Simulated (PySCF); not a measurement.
PySCF job for Si(GeH3)(H)2(OMe) (CH8GeOSi), SMILES [SiH2](OC)[GeH3], PBE/def2-TZVP. Geometry: PBE0-D3(BJ)/def2-SVP. The structure was generated by enumeration, and PubChem lists no compound with its InChIKey, so it may never have been made. The values are those of a single conformer.

```python
import numpy as np
from pyscf import gto, scf, dft, lo
from pyscf.data import radii
from pyscf.prop.polarizability import rks as pol

mol = gto.M(
    atom='''
    Si   -0.44434469   -1.11718418    0.29048312
    Ge    1.26040969    0.54062109    0.05622155
    O    -1.81474422   -0.70936492   -0.56755069
    C    -2.57264123    0.44352980   -0.33317445
    H     0.01889183   -2.41897446   -0.26433214
    H    -0.76104025   -1.28004052    1.74801743
    H     0.80919564    1.90099371    0.62504379
    H     2.52761758    0.10837612    0.82030356
    H     1.63397120    0.74621506   -1.42408122
    H    -2.97116629    0.47776410    0.69801819
    H    -3.42649009    0.45164672   -1.02724570
    H    -1.98946297    1.36846345   -0.50212528
    ''',
    basis='def2-TZVP',
    charge=0,
    spin=0,
    max_memory=1600,
    verbose=4,
)
mf = dft.RKS(mol, xc='pbe').density_fit(auxbasis='def2-universal-jkfit')
mf.grids.level = 3
mf.conv_tol = 1e-10
mf.max_cycle = 100
mf.kernel()
mf.analyze()

dm = mf.make_rdm1()
dma, dmb = (dm[0], dm[1]) if dm.ndim == 3 else (dm / 2, dm / 2)
S, Zs, sl = mol.intor('int1e_ovlp'), mol.atom_charges(), mol.aoslice_by_atom()[:, 2:]
def atom_sum(d, blocks=sl):
    return np.array([d[p0:p1].sum() for p0, p1 in blocks])
pop = {'Mulliken': (atom_sum(np.diag(dma @ S)), atom_sum(np.diag(dmb @ S)))}
for name, c in (('lowdin', lo.orth_ao(mol, 'lowdin', pre_orth_ao=None)), ('meta_lowdin', lo.orth_ao(mol, 'meta_lowdin'))):
    c = S @ c
    pop[name] = (atom_sum(np.diag(c.T @ dma @ c)), atom_sum(np.diag(c.T @ dmb @ c)))
orbo = mf.mo_coeff[:, mf.mo_occ > 0]
c = S @ lo.vec_lowdin(lo.iao.iao(mol, orbo), S)
ref = lo.iao.reference_mol(mol).aoslice_by_atom()[:, 2:]
pop['IAO'] = (atom_sum(np.diag(c.T @ dma @ c), ref), atom_sum(np.diag(c.T @ dmb @ c), ref))
for name, (a, b) in pop.items():
    print(name, 'charges', (Zs - a - b).round(4), 'spin', (a - b).round(4))
PS, RS = (dma + dmb) @ S, (dma - dmb) @ S
mayer = np.array([[(PS[a:b, c:d] * PS[c:d, a:b].T + RS[a:b, c:d] * RS[c:d, a:b].T).sum() for c, d in sl] for a, b in sl])
c = S @ lo.orth_ao(mol, 'lowdin', pre_orth_ao=None)
wa, wb = c.T @ dma @ c, c.T @ dmb @ c
wiberg = np.array([[2 * (wa[a:b, e:f]**2 + wb[a:b, e:f]**2).sum() for e, f in sl] for a, b in sl])
for i in range(mol.natm):
    for j in range(i):
        if max(mayer[i, j], wiberg[i, j]) > 0.1:
            print(f'bond order {mol.atom_symbol(j)}{j + 1}-{mol.atom_symbol(i)}{i + 1}: Mayer {mayer[i, j]:.3f}, Wiberg (Lowdin) {wiberg[i, j]:.3f}')
# multipoles about the centre of nuclear charge
Zn = np.array([gto.charge(mol.atom_pure_symbol(i)) for i in range(mol.natm)])
O = Zn @ mol.atom_coords() / Zn.sum()
R = mol.atom_coords() - O
with mol.with_common_orig(O):
    r, rr = mol.intor('int1e_r'), mol.intor('int1e_rr').reshape(3, 3, mol.nao, mol.nao)
dip = (Zs @ R - np.einsum('xij,ij->x', r, dma + dmb)) * 2.541746473
q2 = np.einsum('a,ax,ay->xy', Zs, R, R) - np.einsum('xyij,ij->xy', rr, dma + dmb)
quad = (1.5 * q2 - 0.5 * np.trace(q2) * np.eye(3)) * 1.3450342
print('dipole / D', dip.round(4), 'traceless quadrupole (Buckingham) / D A', quad.round(4))
# charges fitted to the electrostatic potential on shells of 1.4 to 2.0 van der Waals radii
rv = radii.VDW[Zn]
leb = dft.LebedevGrid.MakeAngularGrid(50)[:, :3]
pts = np.vstack([p for s in (1.4, 1.6, 1.8, 2.0) for i in range(mol.natm) for p in [mol.atom_coord(i) + s * rv[i] * leb]
                 for p in [p[(np.linalg.norm(p[:, None] - mol.atom_coords(), axis=2) >= s * rv - 1e-6).all(1)]]])
A = 1 / np.linalg.norm(pts[:, None] - mol.atom_coords(), axis=2)
V = A @ Zs - np.hstack([np.einsum('gij,ij->g', mol.intor('int1e_grids', grids=p), dma + dmb) for p in np.array_split(pts, 40)])
n = mol.natm
esp = np.linalg.solve(np.block([[A.T @ A, np.ones((n, 1))], [np.ones((1, n)), np.zeros((1, 1))]]), np.r_[A.T @ V, mol.charge])[:n]
print('ESP charges', esp.round(4))
p = pol.Polarizability(mf)
p.max_cycle_cphf = 60
try:
    alpha = p.polarizability()
except RuntimeError as err:
    print('polarisability failed:', err)
```

Log of the run:

```
PySCF version 2.14.0

[INPUT] verbose = 4
[INPUT] num. atoms = 12
[INPUT] num. electrons = 68
[INPUT] charge = 0
[INPUT] spin (= nelec alpha-beta = 2S) = 0
[INPUT] symmetry False subgroup None
[INPUT] Mole.unit = angstrom
[INPUT] Symbol           X                Y                Z      unit          X                Y                Z       unit  Magmom
[INPUT]  1 Si    -0.444344690000  -1.117184180000   0.290483120000 AA   -0.839689769005  -2.111172130897   0.548933540609 Bohr   0.0
[INPUT]  2 Ge     1.260409690000   0.540621090000   0.056221550000 AA    2.381829118848   1.021625797264   0.106243331799 Bohr   0.0
[INPUT]  3 O     -1.814744220000  -0.709364920000  -0.567550690000 AA   -3.429369561937  -1.340505421174  -1.072515365908 Bohr   0.0
[INPUT]  4 C     -2.572641230000   0.443529800000  -0.333174450000 AA   -4.861587341464   0.838149850083  -0.629608462203 Bohr   0.0
[INPUT]  5 H      0.018891830000  -2.418974460000  -0.264332140000 AA    0.035700384692  -4.571199231718  -0.499515350520 Bohr   0.0
[INPUT]  6 H     -0.761040250000  -1.280040520000   1.748017430000 AA   -1.438157642271  -2.418926011146   3.303274203666 Bohr   0.0
[INPUT]  7 H      0.809195640000   1.900993710000   0.625043790000 AA    1.529158140792   3.592357476421   1.181161578960 Bohr   0.0
[INPUT]  8 H      2.527617580000   0.108376120000   0.820303560000 AA    4.776504973836   0.204801185243   1.550149067406 Bohr   0.0
[INPUT]  9 H      1.633971200000   0.746215060000  -1.424081220000 AA    3.087758063427   1.410142093426  -2.691123484936 Bohr   0.0
[INPUT] 10 H     -2.971166290000   0.477764100000   0.698018190000 AA   -5.614690558640   0.902843301149   1.319063209065 Bohr   0.0
[INPUT] 11 H     -3.426490090000   0.451646720000  -1.027245700000 AA   -6.475127838636   0.853488605858  -1.941213035637 Bohr   0.0
[INPUT] 12 H     -1.989462970000   1.368463450000  -0.502125280000 AA   -3.759540148264   2.586021131977  -0.948879259421 Bohr   0.0

nuclear repulsion = 344.91652673616
number of shells = 83
number of NR pGTOs = 319
number of NR cGTOs = 195
basis = def2-TZVP
ecp = {}


[settings echo left out]
init E= -2483.50413241463
  HOMO = -0.285049204120966  LUMO = -0.0743931717654745  gap/eV = 5.73224
cycle= 1 E= -2483.94745399155  delta_E= -0.443  |g|= 1.12  |ddm|= 2.49
  HOMO = -0.0845947047859807  LUMO = -0.025505346618263  gap/eV = 1.60790
cycle= 2 E= -2483.08428878165  delta_E= 0.863  |g|= 2.37  |ddm|= 2.69
  HOMO = -0.237339666554615  LUMO = -0.0363723917519674  gap/eV = 5.46860
cycle= 3 E= -2484.05370783452  delta_E= -0.969  |g|= 0.507  |ddm|= 2.51
  HOMO = -0.229798699010567  LUMO = -0.0353366153340826  gap/eV = 5.29158
cycle= 4 E= -2484.09601687141  delta_E= -0.0423  |g|= 0.0881  |ddm|= 0.309
  HOMO = -0.234406463305973  LUMO = -0.0404895848616374  gap/eV = 5.27675
cycle= 5 E= -2484.09664374783  delta_E= -0.000627  |g|= 0.0368  |ddm|= 0.0911
  HOMO = -0.232743293167147  LUMO = -0.0380116927775426  gap/eV = 5.29892
cycle= 6 E= -2484.09698539124  delta_E= -0.000342  |g|= 0.00913  |ddm|= 0.0409
  HOMO = -0.232991715639367  LUMO = -0.0380704657469169  gap/eV = 5.30408
cycle= 7 E= -2484.09700277511  delta_E= -1.74e-05  |g|= 0.00267  |ddm|= 0.00615
  HOMO = -0.233190390069766  LUMO = -0.0381306764972731  gap/eV = 5.30785
cycle= 8 E= -2484.09700437839  delta_E= -1.6e-06  |g|= 0.000555  |ddm|= 0.00238
  HOMO = -0.233183862523342  LUMO = -0.0381222298301837  gap/eV = 5.30790
cycle= 9 E= -2484.0970044667  delta_E= -8.83e-08  |g|= 9.4e-05  |ddm|= 0.000613
  HOMO = -0.233195657116527  LUMO = -0.0381326211624115  gap/eV = 5.30794
cycle= 10 E= -2484.09700446907  delta_E= -2.37e-09  |g|= 2.99e-05  |ddm|= 0.000117
  HOMO = -0.233192496454867  LUMO = -0.0381283735422486  gap/eV = 5.30797
cycle= 11 E= -2484.09700446936  delta_E= -2.93e-10  |g|= 1.02e-05  |ddm|= 4.67e-05
  HOMO = -0.233192832599967  LUMO = -0.0381288485021229  gap/eV = 5.30796
cycle= 12 E= -2484.09700446941  delta_E= -4.82e-11  |g|= 1.65e-06  |ddm|= 1.31e-05
  HOMO = -0.233192403031446  LUMO = -0.0381286923521036  gap/eV = 5.30795
Extra cycle  E= -2484.0970044694  delta_E= 8.64e-12  |g|= 3.1e-06  |ddm|= 4.31e-06
converged SCF energy = -2484.0970044694
**** SCF Summaries ****
Total Energy =                       -2484.097004469399963
Nuclear Repulsion Energy =             344.916526736159540
One-electron Energy =                -4143.258700532155672
Two-electron Energy =                 1314.245169326596169
Two-electron Coulomb Energy =         1430.575624551619285
DFT Exchange-Correlation Energy =     -116.330455225023087
HOMO-LUMO gap [eV] =                     5.307953929789182
**** MO energy ****
MO #1   energy= -397.047551304597  occ= 2
MO #2   energy= -65.4215676395485  occ= 2
MO #3   energy= -49.1568515326076  occ= 2
MO #4   energy= -43.769691804563   occ= 2
MO #5   energy= -43.7696323682394  occ= 2
MO #6   energy= -43.769607176305   occ= 2
MO #7   energy= -18.7587006001739  occ= 2
MO #8   energy= -9.93474157111432  occ= 2
MO #9   energy= -5.96021154299239  occ= 2
[...]
pop of  0 Si 3dxz         0.00579
pop of  0 Si 3dx2-y2      0.00709
pop of  0 Si 4dxy         0.00182
pop of  0 Si 4dyz         0.00103
pop of  0 Si 4dz^2        0.00243
pop of  0 Si 4dxz         0.00173
pop of  0 Si 4dx2-y2      0.00222
pop of  0 Si 4f-3         0.00055
pop of  0 Si 4f-2         0.00020
pop of  0 Si 4f-1         0.00024
pop of  0 Si 4f+0         0.00096
pop of  0 Si 4f+1         0.00039
pop of  0 Si 4f+2         0.00009
pop of  0 Si 4f+3         0.00047
pop of  1 Ge 1s           1.99998
pop of  1 Ge 2s           1.99965
pop of  1 Ge 3s           1.99892
pop of  1 Ge 4s           1.21590
pop of  1 Ge 5s           0.00285
pop of  1 Ge 6s           0.00120
pop of  1 Ge 2px          1.99995
pop of  1 Ge 2py          1.99995
pop of  1 Ge 2pz          1.99995
pop of  1 Ge 3px          1.99981
pop of  1 Ge 3py          1.99981
pop of  1 Ge 3pz          1.99982
pop of  1 Ge 4px          0.92076
pop of  1 Ge 4py          0.92104
pop of  1 Ge 4pz          0.89277
pop of  1 Ge 5px          0.00595
pop of  1 Ge 5py          0.00646
pop of  1 Ge 5pz          0.00658
pop of  1 Ge 6px          0.00017
pop of  1 Ge 6py          0.00020
pop of  1 Ge 6pz          0.00014
pop of  1 Ge 3dxy         1.99875
pop of  1 Ge 3dyz         1.99882
pop of  1 Ge 3dz^2        1.99859
pop of  1 Ge 3dxz         1.99867
pop of  1 Ge 3dx2-y2      1.99864
pop of  1 Ge 4dxy         0.00268
pop of  1 Ge 4dyz         0.00147
pop of  1 Ge 4dz^2        0.00290
pop of  1 Ge 4dxz         0.00177
pop of  1 Ge 4dx2-y2      0.00114
pop of  1 Ge 5dxy         0.00168
pop of  1 Ge 5dyz         0.00072
pop of  1 Ge 5dz^2        0.00125
pop of  1 Ge 5dxz         0.00063
pop of  1 Ge 5dx2-y2      0.00044
pop of  1 Ge 6dxy         0.00034
pop of  1 Ge 6dyz         0.00036
pop of  1 Ge 6dz^2        0.00036
pop of  1 Ge 6dxz         0.00047
pop of  1 Ge 6dx2-y2      0.00080
pop of  1 Ge 4f-3         0.00048
pop of  1 Ge 4f-2         0.00020
pop of  1 Ge 4f-1         0.00018
pop of  1 Ge 4f+0         0.00073
pop of  1 Ge 4f+1         0.00040
pop of  1 Ge 4f+2         0.00005
pop of  1 Ge 4f+3         0.00062
pop of  2 O 1s            1.99993
pop of  2 O 2s            1.61145
pop of  2 O 3s            0.00270
pop of  2 O 4s            0.00080
pop of  2 O 5s            0.00007
pop of  2 O 2px           1.58366
pop of  2 O 2py           1.55122
pop of  2 O 2pz           1.79256
pop of  2 O 3px           0.00453
pop of  2 O 3py           0.00452
pop of  2 O 3pz           0.00550
pop of  2 O 4px           0.00070
pop of  2 O 4py           0.00016
pop of  2 O 4pz           0.00059
pop of  2 O 3dxy          0.00161
pop of  2 O 3dyz          0.00165
pop of  2 O 3dz^2         0.00182
pop of  2 O 3dxz          0.00282
pop of  2 O 3dx2-y2       0.00152
pop of  2 O 4dxy          0.00012
pop of  2 O 4dyz          0.00016
pop of  2 O 4dz^2         0.00017
pop of  2 O 4dxz          0.00044
pop of  2 O 4dx2-y2       0.00021
pop of  2 O 4f-3          0.00019
pop of  2 O 4f-2          0.00018
pop of  2 O 4f-1          0.00006
pop of  2 O 4f+0          0.00011
pop of  2 O 4f+1          0.00014
pop of  2 O 4f+2          0.00008
pop of  2 O 4f+3          0.00029
pop of  3 C 1s            1.99985
pop of  3 C 2s            1.01728
pop of  3 C 3s            0.00329
pop of  3 C 4s            0.00116
pop of  3 C 5s            0.00009
pop of  3 C 2px           1.04417
pop of  3 C 2py           0.90249
pop of  3 C 2pz           1.13878
pop of  3 C 3px           0.00320
pop of  3 C 3py           0.00578
pop of  3 C 3pz           0.00351
pop of  3 C 4px           0.00054
pop of  3 C 4py           0.00050
pop of  3 C 4pz           0.00027
pop of  3 C 3dxy          0.00217
pop of  3 C 3dyz          0.00168
pop of  3 C 3dz^2         0.00156
pop of  3 C 3dxz          0.00160
pop of  3 C 3dx2-y2       0.00271
pop of  3 C 4dxy          0.00007
pop of  3 C 4dyz          0.00009
pop of  3 C 4dz^2         0.00014
pop of  3 C 4dxz          0.00023
pop of  3 C 4dx2-y2       0.00015
pop of  3 C 4f-3          0.00005
pop of  3 C 4f-2          0.00005
pop of  3 C 4f-1          0.00005
pop of  3 C 4f+0          0.00043
pop of  3 C 4f+1          0.00075
pop of  3 C 4f+2          0.00008
pop of  3 C 4f+3          0.00074
pop of  4 H 1s            1.06771
pop of  4 H 2s            0.00364
pop of  4 H 3s            0.00057
pop of  4 H 2px           0.00034
pop of  4 H 2py           0.00266
pop of  4 H 2pz           0.00065
pop of  5 H 1s            1.09358
pop of  5 H 2s            0.00372
pop of  5 H 3s            0.00131
pop of  5 H 2px           0.00050
pop of  5 H 2py           0.00008
pop of  5 H 2pz           0.00327
pop of  6 H 1s            1.02757
pop of  6 H 2s            0.00283
pop of  6 H 3s            0.00039
pop of  6 H 2px           0.00019
pop of  6 H 2py           0.00138
pop of  6 H 2pz           0.00028
pop of  7 H 1s            1.02198
pop of  7 H 2s            0.00307
pop of  7 H 3s            0.00040
pop of  7 H 2px           0.00120
pop of  7 H 2py           0.00019
pop of  7 H 2pz           0.00045
pop of  8 H 1s            1.02408
pop of  8 H 2s            0.00317
pop of  8 H 3s            0.00037
pop of  8 H 2px           0.00015
pop of  8 H 2py           0.00008
pop of  8 H 2pz           0.00163
pop of  9 H 1s            0.88891
pop of  9 H 2s            0.00424
pop of  9 H 3s            0.00267
pop of  9 H 2px           0.00021
pop of  9 H 2py           0.00016
pop of  9 H 2pz           0.00066
pop of  10 H 1s           0.86487
pop of  10 H 2s           0.00475
pop of  10 H 3s           0.00274
pop of  10 H 2px          0.00041
pop of  10 H 2py          0.00011
pop of  10 H 2pz          0.00035
pop of  11 H 1s           0.88959
pop of  11 H 2s           0.00408
pop of  11 H 3s           0.00261
pop of  11 H 2px          0.00035
pop of  11 H 2py          0.00056
pop of  11 H 2pz          0.00013
 [note: PySCF takes these on meta-Lowdin orbitals]
 ** Mulliken atomic charges  **
charge of    0Si =      0.62325
charge of    1Ge =      0.01502
charge of    2O =     -0.56998
charge of    3C =     -0.13345
charge of    4H =     -0.07557
charge of    5H =     -0.10245
charge of    6H =     -0.03264
charge of    7H =     -0.02729
charge of    8H =     -0.02949
charge of    9H =      0.10314
charge of   10H =      0.12678
charge of   11H =      0.10268
Dipole moment(X, Y, Z, Debye): -0.52223,  0.62441,  0.39375
Mulliken charges [ 0.2367 -0.0421 -0.2979 -0.2103 -0.0193 -0.04    0.0037  0.0054  0.0058
  0.1142  0.1304  0.1134] spin [0. 0. 0. 0. 0. 0. 0. 0. 0. 0. 0. 0.]
lowdin charges [ 0.0084  0.1979  0.0703 -0.39   -0.0252 -0.0341 -0.0518 -0.0477 -0.05
  0.1055  0.1129  0.1037] spin [0. 0. 0. 0. 0. 0. 0. 0. 0. 0. 0. 0.]
meta_lowdin charges [ 0.6233  0.015  -0.57   -0.1334 -0.0756 -0.1024 -0.0326 -0.0273 -0.0295
  0.1031  0.1268  0.1027] spin [0. 0. 0. 0. 0. 0. 0. 0. 0. 0. 0. 0.]
IAO charges [ 0.719   0.0863 -0.6036 -0.2141 -0.1041 -0.1338 -0.0581 -0.0522 -0.0549
  0.1298  0.1569  0.1288] spin [0. 0. 0. 0. 0. 0. 0. 0. 0. 0. 0. 0.]
bond order Si1-Ge2: Mayer 0.927, Wiberg (Lowdin) 1.175
bond order Si1-O3: Mayer 1.185, Wiberg (Lowdin) 1.569
bond order Si1-C4: Mayer 0.043, Wiberg (Lowdin) 0.214
bond order O3-C4: Mayer 0.985, Wiberg (Lowdin) 1.558
bond order Si1-H5: Mayer 0.931, Wiberg (Lowdin) 0.931
bond order Si1-H6: Mayer 0.901, Wiberg (Lowdin) 0.925
bond order Ge2-H7: Mayer 0.928, Wiberg (Lowdin) 0.958
bond order Ge2-H8: Mayer 0.927, Wiberg (Lowdin) 0.955
bond order Ge2-H9: Mayer 0.930, Wiberg (Lowdin) 0.960
bond order C4-H10: Mayer 0.964, Wiberg (Lowdin) 0.935
bond order C4-H11: Mayer 0.965, Wiberg (Lowdin) 0.936
bond order C4-H12: Mayer 0.959, Wiberg (Lowdin) 0.933
dipole / D [-0.5222  0.6244  0.3938] traceless quadrupole (Buckingham) / D A [[ 2.1865 -4.6323 -0.7202]
 [-4.6323 -0.9675 -1.2236]
 [-0.7202 -1.2236 -1.2189]]
ESP charges [ 0.3112 -0.0254 -0.242  -0.2688 -0.0518 -0.0619 -0.0167 -0.0156 -0.0045
  0.12    0.1371  0.1183]
Isotropic polarizability 79.3561098166
Polarizability anisotropy 16.8621144442
 [note: both in bohr^3. This anisotropy uses only the diagonal elements of the tensor, so it depends on the axes; the off-diagonal elements (xy 5.09, xz -0.02, yz -2.65) make the rotationally invariant anisotropy larger]
```

Self-consistency was reached.
